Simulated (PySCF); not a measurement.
The same groups moved round the core (butadiene amino+boryl). Isolated molecules, 0 K electronic values unless said otherwise. One relaxed conformer stands for each flexible species; it need not be the lowest. Strings in code marks are SMILES.

The four lowest singlet excitations (Tamm–Dancoff). The numbers are results of PBE0-D4/def2-TZVP run with PySCF, not measurements. Excitations are Tamm–Dancoff values on a coarser integration grid. The basis has no diffuse functions, so Rydberg states are missing or too high.

```json
[
 {"state": "S1", "energy (eV)": "4.29", "wavelength (nm)": "289", "oscillator strength": "0.445"},
 {"state": "S2", "energy (eV)": "5.20", "wavelength (nm)": "238", "oscillator strength": "0.000"},
 {"state": "S3", "energy (eV)": "5.58", "wavelength (nm)": "222", "oscillator strength": "0.110"},
 {"state": "S4", "energy (eV)": "5.72", "wavelength (nm)": "217", "oscillator strength": "0.277"}
]
```

Q: Identify which member gives these states.
A. `B/C=C(\N)C=C`
B. `B/C(C=C)=C\N`
C. `B/C=C/C=C\N`
D. `B/C=C\C=C/N`

A: A, `B/C=C(\N)C=C`
